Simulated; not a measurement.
Gas-phase electronic energies from the program, PBE0-D4/def2-TZVP geometries. CBS: MP2 limit from def2 TZ/QZ plus the TZ coupled-cluster correction, frozen cores. Functionals use def2-TZVPP. For Ge outer-core shells are correlated without core-valence functions, which leaves a few kJ/mol of doubt a bond. Scalar relativity is left out up to krypton. One conformer a species, not always the lowest.

`C[O][Al]([CH3])[F]` + `[F][Ge][SH]` → `C[S][Ge][F]` + `[CH3][Al]([OH])[F]`  (substitution at a C–O bond)

```
             level  ΔE (kcal/mol)  difference from CCSD(T)/CBS
            PBE-D4          -12.3                         -0.1
           BLYP-D4          -11.2                          1.0
         r2SCAN-D4          -11.8                          0.4
      CAM-B3LYP-D4          -10.0                          2.2
              PBE0          -11.3                          0.9
           r2SCAN0          -11.4                          0.8
       HF/def2-SVP           -4.5                          7.7
      MP2/def2-SVP           -9.6                          2.6
SCS-MP2/def2-TZVPP          -11.2                          1.0
   CCSD/def2-TZVPP          -10.3                          1.9
       CCSD(T)/CBS          -12.2                            0
```

Largest T1 diagnostic among the species: 0.015.

At CCSD(T), def2-SVP lies +4.4 kcal/mol from the extrapolated value and def2-TZVPP +1.1 kcal/mol. In def2-TZVPP, CCSD(T) changes the Hartree–Fock value by −4.1 kcal/mol (the triples alone add −0.8 kcal/mol) and MP2 changes it by −5.8 kcal/mol.

CCSD(T)/CBS has its own doubt, a few kJ/mol and more with outer-core shells, so smaller differences from it don't rank the levels.

Wall times of runs on species here (4 to 11 atoms): BLYP-D4/def2-TZVPP single point (4 runs), 0.7 to 1.4 s each; CAM-B3LYP-D4/def2-TZVPP single point (4 runs), 1.1 to 2.2 s each; r2SCAN-D4/def2-TZVPP single point (4 runs), 1.9 to 3.4 s each; PBE0-D4/def2-TZVP vibrational analysis (4 runs), 18 s to 1.7 min each. They ran on 2 to 4 threads of various Arm Neoverse and Intel Xeon processors (where recorded). Some hosts were shared with other jobs. The program was a development build.
